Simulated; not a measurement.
All-electron atom: Pu39+ in [Kr] 4d10 4f9.

Method: Dirac Kohn-Sham, BLYP, spin-unpolarised, spherical densities, finite nucleus; open shells fill j = l - 1/2 first; Fermi nuclear charge, rms radius 5.8948 fm; computed with a radial shooting solver on a logarithmic mesh with Libxc functionals.

Energy parts (Ry):
part                        energy
total                  -57653.6910
kinetic                 71658.6061
electron-nucleus      -143564.2974
Hartree                 15133.0524
exchange-correlation     -881.0521

Orbitals (lengths in bohr, moments of r in powers of bohr; r(max) is where P^2 peaks):
| orbital | occ. | eigenvalue (Ry) | <r> | r(max) | small-component weight |
|---|---|---|---|---|---|
| 1s1/2 | 2 | -9066.594 | 0.01323 | 0.007817 | 1.34e-01 |
| 2s1/2 | 2 | -1794.342 | 0.05468 | 0.04699 | 3.17e-02 |
| 2p1/2 | 2 | -1737.561 | 0.04411 | 0.03330 | 3.19e-02 |
| 2p3/2 | 4 | -1424.079 | 0.05461 | 0.04249 | 2.67e-02 |
| 3s1/2 | 2 | -534.1549 | 0.1421 | 0.1326 | 1.10e-02 |
| 3p1/2 | 2 | -507.9716 | 0.1332 | 0.1225 | 1.10e-02 |
| 3p3/2 | 4 | -434.8356 | 0.1518 | 0.1406 | 9.44e-03 |
| 3d3/2 | 4 | -393.1269 | 0.1307 | 0.1079 | 9.32e-03 |
| 3d5/2 | 6 | -378.4235 | 0.1361 | 0.1126 | 8.95e-03 |
| 4s1/2 | 2 | -209.3209 | 0.3010 | 0.2908 | 4.26e-03 |
| 4p1/2 | 2 | -197.3554 | 0.2976 | 0.2859 | 4.18e-03 |
| 4p3/2 | 4 | -176.5401 | 0.3301 | 0.3185 | 3.64e-03 |
| 4d3/2 | 4 | -157.4924 | 0.3215 | 0.3039 | 3.45e-03 |
| 4d5/2 | 6 | -153.5108 | 0.3305 | 0.3128 | 3.33e-03 |
| 4f5/2 | 6 | -129.1269 | 0.3069 | 0.2587 | 3.02e-03 |
| 4f7/2 | 3 | -127.9818 | 0.3110 | 0.2624 | 2.97e-03 |

The highest occupied level is 4f7/2 at -1741.3 eV. The electron density at the nucleus is 7.232e+06 e/bohr^3. Summed over all electrons, <r^2> = 3.537 bohr^2, which gives a Langevin (diamagnetic) susceptibility term of -2.8 x 10^-6 cm^3/mol. For comparison, the ionisation energy in NIST's Atomic Spectra Database is 1740 eV (theoretical). In exact Kohn-Sham theory the highest level is minus the ionisation energy; the functional's error, spin-orbit coupling or QED terms that a run lacks, the filling of open shells and the uncertainty of a tabulated value can all part the two.

Beside tabulated values, note that spin-unpolarised runs miss the spin-polarisation part of the exchange energy of open shells.

Time and hardware: the run behind this took 0.11 s of wall time on one thread (processor not recorded).
